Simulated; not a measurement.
The gradient vanishes at this geometry of Hg2F2 (point group D2h).

```xyz
4

Hg     0.0000     0.0000    -1.7635
Hg     0.0000     0.0000     1.7635
F      1.4229     0.0000     0.0000
F     -1.4229     0.0000     0.0000
```
Charge 0, spin multiplicity 1.

Task: Is this stationary point a minimum or a saddle point for B3LYP (VWN5)-D3(BJ)/def2-TZVP with def2 ECPs, restricted? Give the evidence from the Hessian.

Result: Minimum. Harmonic wavenumbers (cm⁻¹): 72, 89, 123, 240, 267, 320. The finite-difference Hessian keeps the D3 coordination weights fixed. Another start of this set ends 43.7 kcal/mol lower at this level (a linear chain F–Hg–Hg–F; D∞h). Spin–orbit coupling is left out, which matters for heavy atoms. The multiplicity was held at 1; other spin states were not compared, and one may lie lower.
